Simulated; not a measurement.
The aim was a calculation of C$_{6}$H$_{7}$O (SMILES [OH2+]c1ccccc1), charge +1, singlet, geometry from GFN2-xTB with WB97X/3-21G.

The program was given this input:
Input:
```yaml
crystal:
  periodic: [false, false, false]
  atoms:
    - {symbol: O, position_ang: [2.27757617, -0.23424766, 0.28615098]}
    - {symbol: C, position_ang: [0.82176425, -0.08647593, 0.08668487]}
    - {symbol: C, position_ang: [0.31686116, 1.17905325, -0.12066387]}
    - {symbol: C, position_ang: [-1.05765118, 1.31447992, -0.25361627]}
    - {symbol: C, position_ang: [-1.87756067, 0.19965871, -0.18047056]}
    - {symbol: C, position_ang: [-1.33706478, -1.05940142, 0.02703842]}
    - {symbol: C, position_ang: [0.03501077, -1.21553088, 0.16243842]}
    - {symbol: H, position_ang: [2.57745255, -1.12855870, 0.01487677]}
    - {symbol: H, position_ang: [2.76684914, 0.48054347, -0.17536107]}
    - {symbol: H, position_ang: [0.96290753, 2.04205751, -0.17017017]}
    - {symbol: H, position_ang: [-1.47975444, 2.29307719, -0.41500546]}
    - {symbol: H, position_ang: [-2.94457684, 0.31276722, -0.28605458]}
    - {symbol: H, position_ang: [-1.97628940, -1.92545432, 0.08373498]}
    - {symbol: H, position_ang: [0.46464481, -2.19115289, 0.33030570]}
basis:
  gaussian:
  orbitals: 3-21G.json
hamiltonian:
  xc: {name: wB97X}
total_charge: 1
```
The basis file holds 3-21G in the JSON format of the Basis Set Exchange.

What the program printed (banner, timings and long lists left out):

```
Error: YAML parse error: error: line 19 column 11: `gaussian:` is empty; name the basis at `orbitals`, or remove the key
  --> <input>:19:11
   |
17 |     - {symbol: H, position_ang: [0.46464481, -2.19115289, 0.33030570]}
18 | basis:
19 |   gaussian:
   |           ^ `gaussian:` is empty; name the basis at `orbitals`, or remove the key
20 |   orbitals: 3-21G.json
21 | hamiltonian:
   |
```

Q: Find the mistake and give the fix.

A: The block under gaussian lost its indent. The program stops before any SCF cycle: `Error: YAML parse error: error: line 19 column 11: 'gaussian:' is empty; name the basis at 'orbitals', or remove the key`. Mend: indent orbitals under gaussian.
Input:
```diff
   gaussian:
-  orbitals: 3-21G.json
+    orbitals: 3-21G.json
 hamiltonian:
```
The mended run converges to -305.99124 Eh.
